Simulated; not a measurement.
Input (CCSD(T)/def2-SVPD):

Input:
```yaml
crystal:
  periodic: [false, false, false]
  atoms:
    - {symbol: Bi, position_ang: [0.20241205, 0.09192565, 0.07165577]}
    - {symbol: F, position_ang: [-1.09530629, 0.66388195, -1.26837122]}
    - {symbol: F, position_ang: [-0.77138265, -1.51164069, 0.60754579]}
basis:
  gaussian:
    orbitals: def2-SVPD
total_charge: 1
magnetization: {spin_polarized: false}
correlation: {method: ccsd_t, electrons: outside_noble_gas}
output: {forces: true}
```

Output:

```
WARN dft: RAYON_NUM_THREADS=1 ignored (pool sized by the plan → 1); use --threads N
Functional definition: HF
integrals: 0.07 GiB planned
849 factors; integrals over basis functions are off by at most 2.2e-4 eV
mean field: 0.23 GiB planned
mean field evaluation 1: about -11200.5700 eV, gradient 7.7e1 eV
mean field evaluation 2: about -11200.6676 eV, gradient 7.7e1 eV
mean field evaluation 4: about -11211.1784 eV, gradient 3.4e0 eV
mean field evaluation 8: about -11211.2701 eV, gradient 2.8e-1 eV
mean field evaluation 16: about -11200.5712 eV, gradient 7.7e1 eV
mean field -11211.27081533 eV, -412.0066031913 hartree, gradient 1.4e-6 eV, S^2 0.000000; 0 other end points of the search recorded, 0 dependent functions left out
11 core orbitals not correlated, not the lowest: weight in the atoms' cores, before any rotation towards them, 0.562 or more for the frozen orbitals, at most 0.433 for the correlated occupied ones
reference -11211.27081533 eV, -412.0066031913 hartree; 9, 9 occupied and 58, 58 virtual orbitals, 849 factors
densities: 0.25 GiB planned
second order -13.07605746 eV of doubles, -0.00000000 eV of singles
coupled cluster: 0.19 GiB planned
cycle   1  -12.51196691 eV  change    5.6e-1 eV  update   1.5e-1
cycle   2  -12.96440630 eV  change   -4.5e-1 eV  update   6.3e-2
cycle   3  -13.07567015 eV  change   -1.1e-1 eV  update   2.9e-2
cycle   4  -13.07782895 eV  change   -2.2e-3 eV  update   9.6e-3
cycle   5  -13.06785133 eV  change    1.0e-2 eV  update   4.4e-3
cycle   6  -13.06918630 eV  change   -1.3e-3 eV  update   1.6e-3
cycle   7  -13.07003596 eV  change   -8.5e-4 eV  update   5.9e-4
cycle   8  -13.06968799 eV  change    3.5e-4 eV  update   1.8e-4
cycle   9  -13.06965897 eV  change    2.9e-5 eV  update   7.1e-5
cycle  10  -13.06972916 eV  change   -7.0e-5 eV  update   2.2e-5
cycle  11  -13.06970543 eV  change    2.4e-5 eV  update   8.1e-6
cycle  12  -13.06970684 eV  change   -1.4e-6 eV  update   2.5e-6
perturbative correction -0.38943893 eV, -0.0143116168 hartree
the calculation of the forces begins
Total energy: -11224.72996111 eV, -412.5012176754 hartree
Atom 0 at     0.202412     0.091926     0.071656 Å, force     1.386686     0.629765     0.490900 eV/Å
Atom 1 at    -1.095306     0.663882    -1.268371 Å, force    -0.792251     0.349396    -0.818246 eV/Å
Atom 2 at    -0.771383    -1.511641     0.607546 Å, force    -0.594436    -0.979161     0.327346 eV/Å
Dipole moment:     0.819104     0.371997     0.289970 e Å
```
